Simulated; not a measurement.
Wavefunction ladder for CH5ClNNbO (`[CH3][Nb](=[NH])([OH])[Cl]`)

```xyz
10

C     0.5968    1.2405   -0.5629
Nb   -0.4888   -0.4813    0.1108
N     0.4674   -1.7978   -0.4954
O    -0.3750   -0.5096    2.0060
Cl   -2.6028   -0.4309   -0.8267
H     1.6335    1.2324   -0.2186
H     0.6024    1.2477   -1.6580
H     0.1055    2.1528   -0.2053
H     0.9781   -2.6155   -0.7922
H    -0.9169   -0.0382    2.6423
```

Charge 0, multiplicity 1. Correlated methods include outer-core shells of Nb, which these sets cover unevenly. Nb takes the def2 core potential. The structure was optimised at the PBE0-D4/def2-TZVP level. It is one conformer, not always the lowest. Frozen core, restricted reference.

| basis | HF (Eh) | MP2 corr. |
| --- | --- | --- |
| def2-SVP | -685.79168 | -0.98424 |
| def2-TZVPP | -686.17724 | -1.30333 |
| def2-QZVPP | -686.20263 | -1.41438 |

Problem. Estimate the CCSD correlation energy and the (T) correction in each basis where they were run (hartree).

Solution. 
```json
{"basis": "def2-SVP", "CCSD corr.": "-0.98877", "(T)": "-0.04223"}
{"basis": "def2-TZVPP", "CCSD corr.": "-1.29923", "(T)": "-0.06839"}
```

Wall times of runs on this molecule (10 atoms): PBE0-D4/def2-SVP single point, 1.1 s; PBE0-D4/def2-TZVPP single point, 2.8 s; PBE0-D4/def2-QZVPP single point, 6.5 s; MP2/def2-QZVPP single point, 17 s; PBE0-D4/def2-TZVP relaxation, 32 s; PBE0-D4/def2-TZVP vibrational analysis, 2.1 min. They ran on 4 threads (processor not recorded). The program was a development build.
